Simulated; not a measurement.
Reactions of C$_{2}$H$_{5}$ClOSSi, SMILES `C[SiH](Cl)OC=S`.

Computed with an electronic-structure code on PBE0-D4/def2-TZVP structures; ΔE is electronic, products minus reactants. CCSD(T)/CBS is the MP2 limit (def2-TZVPP, def2-QZVPP) plus CCSD(T) − MP2 in def2-TZVPP, frozen cores. This one scheme is used for every species. DFT in def2-TZVPP. One conformer a species, not always the lowest.

```
                                                        reaction  CCSD(T)/CBS(def2) (kcal/mol)
`C[SiH](Cl)OC=S` + `[OH][AlH2]` → `[AlH2][O]C=S` + `C[SiH](O)Cl`                          -1.4
                 `C[SiH](Cl)OC=S` + H₂S → `C[SiH](S)Cl` + `OC=S`                             ?
         `C[SiH](Cl)OC=S` + `CC#CO` → `CC#COC=S` + `C[SiH](O)Cl`                          -0.3
              `C[SiH](Cl)OC=S` + CH₃OH → `CO[SiH](C)Cl` + `OC=S`                             ?
         `C[SiH](Cl)OC=S` + `N=C=O` → `C[SiH](Cl)N=C=O` + `OC=S`                          -0.8
 `C[SiH](Cl)OC=S` + `S[SiH2]Cl` → `C[SiH](Cl)S[SiH2]Cl` + `OC=S`                           5.9
```

Question: Fill in the missing values. (An estimate is asked.)

Answer: The calculation gave: `C[SiH](Cl)OC=S` + H₂S → `C[SiH](S)Cl` + `OC=S`: +8.2 kcal/mol; `C[SiH](Cl)OC=S` + CH₃OH → `CO[SiH](C)Cl` + `OC=S`: -2.7 kcal/mol.

Largest T1 diagnostic: 0.018, for `N=C=O`.

Wall times of runs on species here: PBE0-D4/def2-TZVP vibrational analysis (12 runs), 2.9 s to 2.9 min each. They ran on 2 to 4 threads of various AMD EPYC and Intel Xeon processors (where recorded). Some shared hosts; development build.
